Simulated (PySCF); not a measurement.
**The 41-electron isoelectronic series, spin-free X2C**

Calculated with PySCF 2.14 from differences of total energies of unrestricted determinants, without spin-orbit coupling. Each ion has its own even-tempered basis scaled to its charge (21s15p11d5f4g for the first); frozen: [Ar] 3d10. Ionisation energies in eV.

| ion | configuration | UHF | MP2 (outer shells) | NIST (with spin-orbit, Breit and QED) |
| --- | --- | --- | --- | --- |
| Sb¹⁰⁺ | [Kr] 4d5 (6S) | 215.36 | 216.25 | 214 ± 2.4 (t) |
| Xe¹³⁺ | [Kr] 4d5 (6S) | 316.46 | 317.26 | 314 ± 3 (t) |
| Ba¹⁵⁺ | [Kr] 4d5 (6S) | 392.97 | 393.70 | 390 ± 3 (t) |
| Ce¹⁷⁺ | [Kr] 4d5 (6S) | 476.66 | n/a | 472 ± 3 (t) |
| Ho²⁶⁺ | [Kr] 4d5 (6S) | 939.96 | n/a | 929 ± 4 (t) |
| Pt³⁷⁺ | [Kr] 4d5 (6S) | 1698.8 | 1698.9 | 1680 ± 4 (t) |
| Bi⁴²⁺ | [Kr] 4d5 (6S) | 2114.5 | 2114.5 | 2090 ± 4 (t) |
| Ra⁴⁷⁺ | [Kr] 4d5 (6S) | 2574.6 | 2574.5 | 2544 ± 4 (t) |
| Th⁴⁹⁺ | [Kr] 4d5 (6S) | 2771.2 | 2771.1 | 2737 ± 4 (t) |

Question: Interpolate the row of Yb²⁹⁺.

Answer: configuration [Kr] 4d5 (6S); UHF 1125.9; MP2 (outer shells) 1126.1; NIST (with spin-orbit, Breit and QED) 1114 ± 4 (t).

Each ion has its own basis, which adds noise of up to about 0.1 % along the series.

NIST values marked (s) are semi-empirical, (t) theoretical. Open shells are high-spin determinants of the terms that Hund's rules give; for the heavier ions, far from LS coupling, these are not the ground levels.

Spin-orbit coupling of the open shells is absent from the calculated values and included in NIST's; it grows fast with Z.
